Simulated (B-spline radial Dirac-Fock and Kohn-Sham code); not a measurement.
# Scattering functions of Hf

System: the Hf atom, [Xe] 4f14 5d3 6s1 (an excited configuration).

Level of theory: Dirac-Fock orbitals of the configuration average with a finite nucleus; a radial atomic solver. f₀ is the Fourier transform of the spherical electron density, S the Waller-Hartree incoherent function, and s = sin θ/λ. The electron scattering factor follows from the Mott-Bethe formula f_e = 0.023934 Å⁻¹·(Z − f₀)/s².

| s (Å⁻¹) | f₀ | S | f_e (Å) |
| --- | --- | --- | --- |
| 0 | 72.000 | 0.000 | – |
| 0.05 | 70.767 | 1.650 | 11.802 |
| 0.1 | 67.875 | 4.528 | 9.874 |
| 0.15 | 64.455 | 7.192 | 8.026 |
| 0.2 | 60.944 | 9.771 | 6.615 |
| 0.25 | 57.442 | 12.262 | 5.575 |
| 0.3 | 54.019 | 14.626 | 4.782 |
| 0.35 | 50.745 | 16.862 | 4.153 |
| 0.4 | 47.670 | 18.974 | 3.639 |
| 0.45 | 44.816 | 20.951 | 3.213 |
| 0.5 | 42.180 | 22.785 | 2.855 |
| 0.6 | 37.498 | 26.052 | 2.294 |
| 0.7 | 33.477 | 28.918 | 1.882 |
| 0.8 | 30.002 | 31.519 | 1.571 |
| 0.9 | 27.013 | 33.920 | 1.329 |
| 1 | 24.474 | 36.151 | 1.137 |
| 1.1 | 22.349 | 38.235 | 0.982 |
| 1.2 | 20.595 | 40.195 | 0.854 |
| 1.4 | 17.972 | 43.790 | 0.660 |
| 1.6 | 16.144 | 46.947 | 0.522 |
| 1.8 | 14.727 | 49.635 | 0.423 |
| 2 | 13.481 | 51.876 | 0.350 |
| 2.5 | 10.615 | 56.011 | 0.235 |
| 3 | 8.228 | 58.889 | 0.170 |
| 3.5 | 6.580 | 61.077 | 0.128 |
| 4 | 5.572 | 62.810 | 0.099 |
| 5 | 4.502 | 65.357 | 0.065 |
| 6 | 3.739 | 67.094 | 0.045 |

f₀ starts at the number of electrons, 72, and has fallen to half at s ≈ 0.64 Å⁻¹. The sum of ⟨r²⟩ over the electrons is 72.03 bohr². It fixes the forward electron scattering factor, f_e(0) = (a₀/3)Σ⟨r²⟩ = 12.705 Å.

Values without a named source are computed, but for edge energies of neutral atoms, which are taken from tables.
